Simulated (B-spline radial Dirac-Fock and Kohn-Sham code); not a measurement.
## Magnetic form factor of the 3d shell of Rf⁸⁰⁺

System: Rf⁸⁰⁺ in the configuration [Ar] 3d6 (predicted ground configuration).

The run's input, task.json:

```json
{"items": [{
  "Z": 104,
  "q": 80,
  "cfg": [[1, 0, 2], [2, 0, 2], [2, 1, 6], [3, 0, 2], [3, 1, 6], [3, 2, 6]],
  "A": 267,
  "rrms": 5.9532,
  "do": ["scatter"],
  "s": [0.0, 0.05, 0.1, 0.15, 0.2, 0.25, 0.3, 0.35, 0.4, 0.45, 0.5, 0.6, 0.7, 0.8, 0.9, 1.0, 1.1, 1.2, 1.4, 1.6, 1.8, 2.0, 2.5, 3.0, 3.5, 4.0, 5.0, 6.0],
  "pz": [0, 0.1, 0.2, 0.3, 0.4, 0.5, 0.6, 0.8, 1.0, 1.2, 1.4, 1.6, 1.8, 2.0, 2.5, 3.0, 4.0, 5.0, 7.0, 10.0, 15.0, 20.0, 30.0, 40.0, 60.0, 100.0],
  "hv_scatter": [1000, 17479.3, 20000, 30000, 50000, 100000, 500000, 1000000]
}]}
```

Command: `python xray_run.py task.json out`

Level of theory: Dirac-Fock orbitals of the configuration average with a finite nucleus; an atomic code on a B-spline grid. ⟨j_K⟩ is the integral of the 3d radial density with the spherical Bessel function j_K(4πsr), s = sin θ/λ.

```
s (Å⁻¹)    ⟨j0⟩    ⟨j2⟩    ⟨j4⟩
      0  1.0000  0.0000  0.0000
   0.05  0.9997  0.0001  0.0000
    0.1  0.9989  0.0004  0.0000
   0.15  0.9976  0.0010  0.0000
    0.2  0.9957  0.0017  0.0000
   0.25  0.9933  0.0027  0.0000
    0.3  0.9904  0.0038  0.0000
   0.35  0.9869  0.0052  0.0000
    0.4  0.9830  0.0068  0.0000
   0.45  0.9785  0.0086  0.0000
    0.5  0.9735  0.0105  0.0000
    0.6  0.9621  0.0151  0.0001
    0.7  0.9487  0.0203  0.0002
    0.8  0.9335  0.0262  0.0003
    0.9  0.9166  0.0327  0.0005
      1  0.8981  0.0398  0.0007
    1.1  0.8781  0.0474  0.0010
    1.2  0.8566  0.0554  0.0014
    1.4  0.8101  0.0726  0.0025
    1.6  0.7595  0.0906  0.0040
```

Radial moments of the shell: ⟨r²⟩ = 0.01458, ⟨r⁴⟩ = 0.0003570, ⟨r⁶⟩ = 1.317e-05 in powers of bohr.

Values without a named source are computed, but for edge energies of neutral atoms, which are taken from tables.
